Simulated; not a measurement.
O3 (SMILES O=[O+][O-]), singlet, geometry from GFN2-xTB. The reference is restricted Hartree–Fock, with the 3 core orbitals left uncorrelated. Unrestricted orbitals would lower the Hartree–Fock energy: ozone has marked multireference character, so MP2 is on weak ground here.

The input:
Input:
```yaml
crystal:
  periodic: [false, false, false]
  atoms:
    - {symbol: O, position_ang: [-0.06945708, 1.07326302, -0.18881454]}
    - {symbol: O, position_ang: [0.00362457, -0.00592030, 0.40975419]}
    - {symbol: O, position_ang: [0.06583251, -1.06734272, -0.22093965]}
basis:
  gaussian:
    orbitals: aug-cc-pVDZ
magnetization: {spin_polarized: false}
correlation: {method: mp2}
```

What does this run give for the MP2 correlation energy, number of basis functions, total energy?


```json
{
  "MP2 correlation energy": "-0.6505 Eh",
  "number_of_basis_functions": "69",
  "total_energy": "-224.951343 Ha"
}
```
